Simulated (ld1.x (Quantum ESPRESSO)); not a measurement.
**BLYP ultrasoft dataset for selenium (Se), scalar-relativistic all-electron reference.**

The input file (ld1.x (Quantum ESPRESSO) 7.5):

```
&input
   title='Se', zed=34., rel=1, dft='BLYP', iswitch=3,
   config='[Ar] 3d10 4s2 4p3',
   nld=3, rlderiv=1.75, eminld=-7.0, emaxld=5.0, deld=0.02
 /
 &inputp
   pseudotype=3, tm=.true., lloc=-2, rcloc=0.85,
   nlcc=.true., new_core_ps=.true., rcore=0.50,
   which_augfun='PSQ', rmatch_augfun=0.90,
   file_pseudopw='Se.UPF', file_wfcaegen='ae.wfc', file_wfcncgen='nc.wfc', file_beta='beta', file_chi='chi', file_wfcusgen='us.wfc'
 /
6
4S  1  0   2.00   0.00  1.15  1.60  0.0
4S  1  0   0.00  -1.15  1.15  1.60  0.0
4P  2  1   3.00   0.00  1.45  1.60  0.0
4P  2  1   0.00   1.70  1.45  1.60  0.0
3D  3  2  10.00   0.00  0.80  1.05  0.0
3D  3  2   0.00  -4.25  0.80  1.05  0.0
 &test
   configts(1)='3d10 4s2 4p3'
 /
```

Command:

```bash
ld1.x < Se.in > Se.out
```

Output (shortened: banner, matrices, multipoles, cross overlaps and the repeated all-electron block are left out):

```
Program LD1 v.7.5
     --------------------------- All-electron run ----------------------------

     Se
     scalar relativistic calculation

     atomic number is 34.00
     dft =BLYP   lsd =0 sic =0 latt =0  beta=0.20 tr2=1.0E-14
     Exchange-correlation= BLYP
                           (   1   3   1   3   0   0   0)
     mesh =1211 r(mesh) =  99.34906 a.u. xmin = -7.00 dx = 0.01250
     1 Ry =  13.60569312 eV, c = 137.03599908

     n l     nl                  e(Ry)          e(Ha)          e(eV)
     1 0     1S 1( 2.00)      -920.1121      -460.0560    -12518.7626
     2 0     2S 1( 2.00)      -118.9195       -59.4597     -1617.9818
     2 1     2P 1( 6.00)      -104.7112       -52.3556     -1424.6683
     3 0     3S 1( 2.00)       -16.4374        -8.2187      -223.6425
     3 1     3P 1( 6.00)       -11.9966        -5.9983      -163.2216
     3 2     3D 1(10.00)        -4.6649        -2.3325       -63.4697
     4 0     4S 1( 2.00)        -1.9670        -0.9835       -26.7620
     4 1     4P 1( 3.00)        -1.1226        -0.5613       -15.2744

     final scf error:  4.6E-15 reached in  30 iterations

     Etot =   -4859.997473 Ry,   -2429.998736 Ha,  -66123.634196 eV

     Ekin =    4959.571620 Ry,    2479.785810 Ha,   67478.409489 eV
     Encl =  -11690.803718 Ry,   -5845.401859 Ha, -159061.487746 eV
     Eh   =    2047.116180 Ry,    1023.558090 Ha,   27852.434537 eV
     Exc  =    -175.881556 Ry,     -87.940778 Ha,   -2392.990476 eV

     normalization and overlap integrals

     s(1S/1S) =  1.000000  <r> =   0.0441  <r2> =    0.0026  r(max) =   0.0287
     s(2S/2S) =  1.000000  <r> =   0.1960  <r2> =    0.0453  r(max) =   0.1651
     s(2P/2P) =  1.000000  <r> =   0.1711  <r2> =    0.0358  r(max) =   0.1318
     s(3S/3S) =  1.000000  <r> =   0.5742  <r2> =    0.3797  r(max) =   0.5021
     s(3P/3P) =  1.000000  <r> =   0.5897  <r2> =    0.4081  r(max) =   0.5021
     s(3D/3D) =  1.000000  <r> =   0.6303  <r2> =    0.4969  r(max) =   0.4544
     s(4S/4S) =  1.000000  <r> =   1.7412  <r2> =    3.4669  r(max) =   1.4898
     s(4P/4P) =  1.000000  <r> =   2.1260  <r2> =    5.2490  r(max) =   1.7527

     ------------------------ End of All-electron run ------------------------

     --------------------- Generating US pseudopotential ---------------------

      Generating local potential from pseudized AE potential:
      Matching radius rcloc =   0.8500
      Enforcing V''(0)=0 (lloc=-2)

      Local pseudo, rcloc= 0.860 Estimated cut-off energy=    42.20 Ry

      Computing core charge for nlcc:

       r > 0.50 : true rho core
      Core charge pseudized with two Bessel functions
      Integrated core pseudo-charge :   9.21
      Wfc-us  4S rcutus= 1.606  Estimated cut-off energy=    17.73 Ry
      Wfc-us  4S rcutus= 1.606  Estimated cut-off energy=    19.13 Ry
      Wfc-us  4P rcutus= 1.606  Estimated cut-off energy=    28.52 Ry
      Wfc-us  4P rcutus= 1.606  Estimated cut-off energy=    33.73 Ry
      Wfc-us  3D rcutus= 1.050  Estimated cut-off energy=   107.63 Ry
      Wfc-us  3D rcutus= 1.050  Estimated cut-off energy=   112.35 Ry

     Q pseudized with Bessel functions
     Expected ecutrho=     526.2709 due to l1=  2   l2=  2

     ------------------- End of pseudopotential generation -------------------

     Computing logarithmic derivative in   1.74178
     Computing logarithmic derivative in   1.74178
     Computing the partial wave expansion
     R is outside the sphere for l=    0 j= 0.00
     R is outside the sphere for l=    0 j= 0.00
     R is outside the sphere for l=    1 j= 0.00
     R is outside the sphere for l=    1 j= 0.00
     R is outside the sphere for l=    2 j= 0.00
     R is outside the sphere for l=    2 j= 0.00

     ---------------------- Testing the pseudopotential ----------------------

     Se
     scalar relativistic calculation

     atomic number is 34.00   valence charge is 16.00
     dft =BLYP   lsd =0 sic =0 latt =0  beta=0.20 tr2=1.0E-14
     mesh =1211 r(mesh) =  99.34906 xmin = -7.00 dx = 0.01250

     n l     nl             e AE (Ry)        e PS (Ry)    De AE-PS (Ry)
     3 2     3D   1(10.00)       -4.66494       -4.66495        0.00001
     1 0     4S   1( 2.00)       -1.96697       -1.96698        0.00001
     2 1     4P   1( 3.00)       -1.12265       -1.12265        0.00000

     eps = 5.8E-15  iter =  4

     Etot =   -4859.997473 Ry,   -2429.998736 Ha,  -66123.634196 eV
     Etotps =  -291.968496 Ry,    -145.984248 Ha,   -3972.433759 eV

     Ekin =      89.700720 Ry,      44.850360 Ha,    1220.440467 eV
     Encl =    -607.206492 Ry,    -303.603246 Ha,   -8261.465188 eV
     Ehrt =     218.861693 Ry,     109.430847 Ha,    2977.765033 eV
     Ecxc =     -62.980699 Ry,     -31.490350 Ha,    -856.896069 eV
     (Ecc =     -23.681619 Ry,     -11.840809 Ha,    -322.204837 eV)
     Epseu=      69.656282 Ry,      34.828141 Ha,     947.721997 eV

     ---------------------- End of pseudopotential test ----------------------
```

Generation and configuration tests took about 1.4 s on one core of a shared server CPU.

Transferability test of the new file with ld1.x, input:

```
&input
   title='Se', zed=34., rel=1, dft='BLYP', iswitch=2,
   config='[Ar] 3d10 4s2 4p3'
 /
 &test
   file_pseudo='Se.UPF', nconf=8,
   configts(1)='3d10 4s2 4p3',
   configts(2)='3d10 4s2 4p4',
   configts(3)='3d10 4s2 4p2',
   configts(4)='3d10 4s2 4p1',
   configts(5)='3d10 4s2 4p4.3',
   configts(6)='3d9 4s2 4p4',
   configts(7)='3d10 4s1 4p5',
   configts(8)='3d10 4s2 4p0'
 /
```

```bash
ld1.x < Se.test.in > Se.test.out
```

Pseudopotential blocks of its output, shortened (energy terms left out; the distinct warnings before each block abridged to one line each):

```
     ---------------------- Testing the pseudopotential ----------------------

     n l     nl             e AE (Ry)        e PS (Ry)    De AE-PS (Ry)
     3 2     3D   1(10.00)       -4.66494       -4.66495        0.00001
     1 0     4S   1( 2.00)       -1.96697       -1.96698        0.00001
     2 1     4P   1( 3.00)       -1.12265       -1.12265        0.00000

     eps = 9.7E-15  iter =  4

     Etot =   -4859.997473 Ry,   -2429.998737 Ha,  -66123.634200 eV
     Etotps =  -291.968496 Ry,    -145.984248 Ha,   -3972.433758 eV

     ---------------------- End of pseudopotential test ----------------------

          ---------------------- Testing the pseudopotential ----------------------

     n l     nl             e AE (Ry)        e PS (Ry)    De AE-PS (Ry)
     3 2     3D   1(10.00)       -3.89548       -3.89525       -0.00023
     1 0     4S   1( 2.00)       -1.26372       -1.26371       -0.00001
     2 1     4P   1( 4.00)       -0.46810       -0.46812        0.00001

     eps = 7.8E-15  iter = 11

     Etot =   -4860.784263 Ry,   -2430.392131 Ha,  -66134.339017 eV
     Etotps =  -292.755418 Ry,    -146.377709 Ha,   -3983.140382 eV
     dEtot_ae =      -0.786790 Ry
     dEtot_ps =      -0.786922 Ry,   Delta E=       0.000133 Ry

     ---------------------- End of pseudopotential test ----------------------

          ---------------------- Testing the pseudopotential ----------------------

     n l     nl             e AE (Ry)        e PS (Ry)    De AE-PS (Ry)
     3 2     3D   1(10.00)       -5.56183       -5.56274        0.00091
     1 0     4S   1( 2.00)       -2.76139       -2.76152        0.00012
     2 1     4P   1( 2.00)       -1.86527       -1.86531        0.00004

     eps = 6.5E-15  iter = 13

     Etot =   -4858.510144 Ry,   -2429.255072 Ha,  -66103.398053 eV
     Etotps =  -290.480906 Ry,    -145.240453 Ha,   -3952.194059 eV
     dEtot_ae =       1.487329 Ry
     dEtot_ps =       1.487590 Ry,   Delta E=      -0.000261 Ry

     ---------------------- End of pseudopotential test ----------------------

          ---------------------- Testing the pseudopotential ----------------------

     n l     nl             e AE (Ry)        e PS (Ry)    De AE-PS (Ry)
     3 2     3D   1(10.00)       -6.56367       -6.56640        0.00273
     1 0     4S   1( 2.00)       -3.62590       -3.62638        0.00048
     2 1     4P   1( 1.00)       -2.67695       -2.67719        0.00024

     eps = 5.6E-16  iter = 10

     Etot =   -4856.244555 Ry,   -2428.122277 Ha,  -66072.573142 eV
     Etotps =  -288.214834 Ry,    -144.107417 Ha,   -3921.362586 eV
     dEtot_ae =       3.752919 Ry
     dEtot_ps =       3.753662 Ry,   Delta E=      -0.000743 Ry

     ---------------------- End of pseudopotential test ----------------------

          ---------------------- Testing the pseudopotential ----------------------

     n l     nl             e AE (Ry)        e PS (Ry)    De AE-PS (Ry)
     3 2     3D   1(10.00)       -3.69537       -3.69516       -0.00021
     1 0     4S   1( 2.00)       -1.07610       -1.07610       -0.00001
     2 1     4P   1( 4.30)       -0.29380       -0.29382        0.00002

     eps = 2.2E-15  iter = 13

     Etot =   -4860.898231 Ry,   -2430.449116 Ha,  -66135.889637 eV
     Etotps =  -292.869414 Ry,    -146.434707 Ha,   -3984.691378 eV
     dEtot_ae =      -0.900758 Ry
     dEtot_ps =      -0.900918 Ry,   Delta E=       0.000160 Ry

     ---------------------- End of pseudopotential test ----------------------

          Warning: n=3, l=2 expected 0 nodes, found 1
     ---------------------- Testing the pseudopotential ----------------------

     n l     nl             e AE (Ry)        e PS (Ry)    De AE-PS (Ry)
     3 2     3D   1( 9.00)       -5.55187       -5.50444       -0.04743  !
     1 0     4S   1( 2.00)       -2.16722       -2.17240        0.00518  !
     2 1     4P   1( 4.00)       -1.25656       -1.25481       -0.00175

     eps = 8.8E-15  iter = 12

     Etot =   -4856.083009 Ry,   -2428.041504 Ha,  -66070.375198 eV
     Etotps =  -288.065517 Ry,    -144.032759 Ha,   -3919.331028 eV
     dEtot_ae =       3.914464 Ry
     dEtot_ps =       3.902979 Ry,   Delta E=       0.011486 Ry

     ---------------------- End of pseudopotential test ----------------------

          ---------------------- Testing the pseudopotential ----------------------

     n l     nl             e AE (Ry)        e PS (Ry)    De AE-PS (Ry)
     3 2     3D   1(10.00)       -4.01099       -4.01271        0.00172
     1 0     4S   1( 1.00)       -1.32472       -1.32479        0.00007
     2 1     4P   1( 5.00)       -0.51237       -0.51240        0.00002

     eps = 7.1E-15  iter = 13

     Etot =   -4859.980201 Ry,   -2429.990101 Ha,  -66123.399203 eV
     Etotps =  -291.951294 Ry,    -145.975647 Ha,   -3972.199708 eV
     dEtot_ae =       0.017272 Ry
     dEtot_ps =       0.017202 Ry,   Delta E=       0.000070 Ry

     ---------------------- End of pseudopotential test ----------------------

          ---------------------- Testing the pseudopotential ----------------------

     n l     nl             e AE (Ry)        e PS (Ry)    De AE-PS (Ry)
     3 2     3D   1(10.00)       -7.65669       -7.66223        0.00555  !
     1 0     4S   1( 2.00)       -4.54686       -4.54814        0.00128
     2 1     4P   1( 0.00)       -3.54506       -3.54581        0.00075

     eps = 8.1E-15  iter =  9

     Etot =   -4853.138301 Ry,   -2426.569151 Ha,  -66030.310407 eV
     Etotps =  -285.107629 Ry,    -142.553814 Ha,   -3879.086902 eV
     dEtot_ae =       6.859172 Ry
     dEtot_ps =       6.860867 Ry,   Delta E=      -0.001695 Ry

     ---------------------- End of pseudopotential test ----------------------
```
